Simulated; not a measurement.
A set of 12 reactions (ligand exchange), with CCSD(T)/CBS values in kJ/mol:

| reaction | ΔE |
| --- | --- |
| `[SiH3][SiH2]Br` + `O[Si](Cl)(Cl)Cl` → `[SiH3]O[Si](Cl)(Cl)Cl` + `[SiH3]Br` | -103.2 |
| `C[SiH](O)O` + `N[SiH](O)Cl` → `O[SiH](O)N[SiH](O)Cl` + CH₄ | -85.5 |
| `[BH2][GaH][CH3]` + `[SiH3][SiH2][SeH]` → `B[Se][SiH2][SiH3]` + `[CH3][GaH2]` | -103.2 |
| `C[C](=N)[GeH3]` + `C[SiH2]N` → `C[SiH2][NH][GeH3]` + `CC=N` | -27.6 |
| `B[O][GaH2]` + `CB(N)N` → `BNB(C)N` + `[OH][GaH2]` | -0.5 |
| `[NH2][Hf]([OH])([F])[Cl]` + `CNC` → `C[N](C)[Hf]([NH2])([OH])[Cl]` + H–F | 104.7 |
| `CC1=[C]([AlH2])C1` + `FCS` → `FC[S][AlH2]` + `CC1=CC1` | -78.9 |
| `[AlH2][CH2]OCS` + `C=CCO` → `C=CC[O][AlH2]` + `COCS` | -155.6 |
| `O[SiH2]CCl` + `CN[SiH2]O` → `CN([SiH2]O)[SiH2]O` + `CCl` | -71.2 |
| `BN(C)[SiH2][SiH3]` + `[NH2][AlH2]` → `[AlH2][NH][SiH2][SiH3]` + `BNC` | -12.7 |
| `O[SiH](F)[TeH]` + PH₃ → `P[TeH]` + `O[SiH2]F` | 26.2 |
| `C[SiH2]CB(F)F` + H–F → `C[SiH2]F` + `CB(F)F` | -127.5 |

Isolated molecules relaxed with PBE0-D4/def2-TZVP; ΔE leaves out vibrations. CBS: MP2 limit from def2 TZ/QZ plus the TZ coupled-cluster correction, frozen cores. This one scheme is used for every species. Functionals use def2-TZVPP. B3LYP here is the variant with VWN-RPA as its local correlation; programs differ in this. def2 core potentials past Kr. For Br, Ga, Ge, Hf, Se, Te outer-core shells are correlated without core-valence functions, which leaves a few kJ/mol of doubt a bond. Scalar relativity is left out up to krypton. One conformer a species, not always the lowest. Close contacts that the SMILES don't draw, and that count in the energies: Al···F 2.00 Å in `FC[S][AlH2]`.

Question: Give the mean, mean absolute and largest difference (level minus CCSD(T)/CBS, kJ/mol) for: PBE-D4, r2SCAN-D4, PBE0-D4, B3LYP-D4, ωB97M-V, B2PLYP, r2SCAN, MP2/def2-TZVPP, SCS-MP2/def2-TZVPP, CCSD(T)/def2-TZVPP, MP2/def2-QZVPP, HF/CBS(def2), MP2/CBS(def2), CCSD/CBS(def2). (An estimate is asked.)

Answer: The calculation gave: 
```json
{"level": "PBE-D4", "mean": "6.9", "mean absolute": "7.6", "largest": "28.3"}
{"level": "r2SCAN-D4", "mean": "2.0", "mean absolute": "4.0", "largest": "14.5"}
{"level": "PBE0-D4", "mean": "4.6", "mean absolute": "5.3", "largest": "18.9"}
{"level": "B3LYP-D4", "mean": "0.9", "mean absolute": "4.0", "largest": "12.3"}
{"level": "ωB97M-V", "mean": "1.5", "mean absolute": "2.7", "largest": "14.9"}
{"level": "B2PLYP", "mean": "0.3", "mean absolute": "5.5", "largest": "15.9"}
{"level": "r2SCAN", "mean": "2.5", "mean absolute": "4.7", "largest": "17.9"}
{"level": "MP2/def2-TZVPP", "mean": "-2.8", "mean absolute": "4.1", "largest": "-9.7"}
{"level": "SCS-MP2/def2-TZVPP", "mean": "-2.9", "mean absolute": "4.5", "largest": "-12.9"}
{"level": "CCSD(T)/def2-TZVPP", "mean": "-0.6", "mean absolute": "1.7", "largest": "-3.5"}
{"level": "MP2/def2-QZVPP", "mean": "-2.7", "mean absolute": "3.2", "largest": "-8.8"}
{"level": "HF/CBS(def2)", "mean": "-2.8", "mean absolute": "16.2", "largest": "40.4"}
{"level": "MP2/CBS(def2)", "mean": "-2.3", "mean absolute": "2.8", "largest": "-8.1"}
{"level": "CCSD/CBS(def2)", "mean": "0.2", "mean absolute": "2.5", "largest": "6.3"}
```

The largest T1 diagnostic in the set is 0.016, for `B[O][GaH2]` (customary mark 0.02).

CCSD(T)/CBS is a level of theory with its own doubt, and the functionals carry their triple-zeta basis error, so these figures describe this set and don't rank the functionals.

Wall times of runs on species here (2 to 16 atoms): PBE-D4/def2-TZVPP single point (47 runs), 0.2 to 14 s each on 2 to 4 threads, plus one NVIDIA H100 GPU for 5 of the runs; r2SCAN-D4/def2-TZVPP single point (47 runs), 0.5 to 9 s each on 2 to 4 threads, plus one NVIDIA H100 GPU for 5 of the runs; B97M-V/def2-TZVPP single point (37 runs), 0.45 to 14 s each on 2 to 4 threads, plus one NVIDIA H100 GPU for one of the runs; MP2/def2-QZVPP single point (38 runs), 3.2 to 40 s each on 2 to 4 threads, plus one NVIDIA H100 GPU for 5 of the runs; PBE0-D4/def2-TZVP relaxation (47 runs), 0.76 to 87 s each on 2 to 4 threads, plus one NVIDIA H100 GPU for 5 of the runs; PBE0-D4/def2-TZVP vibrational analysis (37 runs), 1.2 s to 4.5 min each on 2 to 4 threads, plus one NVIDIA H100 GPU for one of the runs. They ran on various AMD EPYC, Arm Neoverse and Intel Xeon processors (where recorded). Some hosts and some GPUs were shared, and the program was a development build.
